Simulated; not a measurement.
Q: Excited configurations of U3+: one electron is placed in a higher orbital outside [Rn] 5f2. The ground configuration is [Rn] 5f3. All-electron calculation, scalar-relativistic Kohn-Sham, BLYP, spin-polarised, spherical densities, finite nucleus; open shells are filled with parallel spins first (spin-orbit coupling, left out, can overturn this in heavy ions); Fermi nuclear charge, rms radius 5.8571 fm. Program: a radial shooting solver on a logarithmic mesh with Libxc functionals. Excitation = E - E(ground); binding = E(ion) - E, where the ion is the core of charge +4; n* = 4/sqrt(2 binding) in atomic units, and the quantum defect is n - n*.

outer orbital  excitation (eV)  binding (eV)     n*  quantum defect  eigenvalue (eV)  <r> (bohr)
6f                      19.444        13.633  3.996           2.004          -11.449       4.557
7s                       5.666        27.412  2.818           4.182          -24.108       3.174
7p                      11.980        21.098  3.212           3.788          -18.486       3.843
7d                      18.610        14.467  3.879           3.121          -12.729       5.163
7f                      24.023         9.054  4.903           2.097           -7.856       7.816

Estimate the row for 6d.

A: excitation (eV) 4.663; binding (eV) 28.415; n* 2.768; quantum defect 3.232; eigenvalue (eV) -24.040; <r> (bohr) 2.472. The Delta-SCF ionisation energy is 33.078 eV (NIST Atomic Spectra Database: 37 eV, measured). Self-interaction in the functional shifts the binding energies and quantum defects, so they are the method's values and not measured ones. Open shells are spherical and high-spin; term and fine-structure splittings are not resolved. Spin-orbit splitting is averaged out at the scalar-relativistic level.

Run times: 8 timed runs behind this took 0.42 to 0.56 s of wall time each (median 0.46 s), on one thread (processor not recorded).
